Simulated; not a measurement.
Program: an electronic-structure code. Geometries: PBE0-D4/def2-TZVP. ΔE: electronic, gas phase. CBS: MP2 limit from def2 TZ/QZ plus the TZ coupled-cluster correction, frozen cores. This one scheme is used for every species. Functionals use def2-TZVPP. Each species was taken in one conformer, which may not be the lowest.

`N=C([SiH3])[SiH2]N` + H–F → `N=C(F)[SiH3]` + `N[SiH3]`  (substitution at a C–Si bond)

```
             species  PBE energy (Eh)
`N=C([SiH3])[SiH2]N`       -730.98635
                 H–F       -100.39340
      `N=C(F)[SiH3]`       -484.30508
           `N[SiH3]`       -347.07124
```

Work out ΔE.

ΔE = (-484.30508) + (-347.07124) − (-730.98635) − (-100.39340) = 0.00343 Eh = +9.0 kJ/mol. CCSD(T)/CBS gives +32.5 kJ/mol.

Largest T1 diagnostic among the species: 0.014.

From PBE to PBE0 (25 % exact exchange), in def2-TZVPP and without D4, ΔE moves by +4.2 kJ/mol. The D4 term adds +13.6 kJ/mol with B3LYP and +7.8 kJ/mol with PBE0; it sums over pairs of atoms, weighted by their polarisabilities, and B3LYP, whose exchange is more repulsive, gets the larger term. In def2-TZVPP, CCSD(T) changes the Hartree–Fock value by +28.8 kJ/mol (the triples alone add +3.0 kJ/mol) and MP2 changes it by +35.1 kJ/mol.

B3LYP here is the variant with VWN-RPA as its local correlation; programs differ in this.

Wall-clock times of runs on species here (2 to 13 atoms): PBE0-D4/def2-TZVPP single point (4 runs), 0.15 to 4.1 s each; CCSD(T)/def2-TZVPP single point (4 runs), 0.25 s to 4.2 min each. They ran on 2 to 4 threads of Arm Neoverse V1 or Arm Neoverse V2 (where recorded). Some hosts were shared with other jobs. The program was a development build.
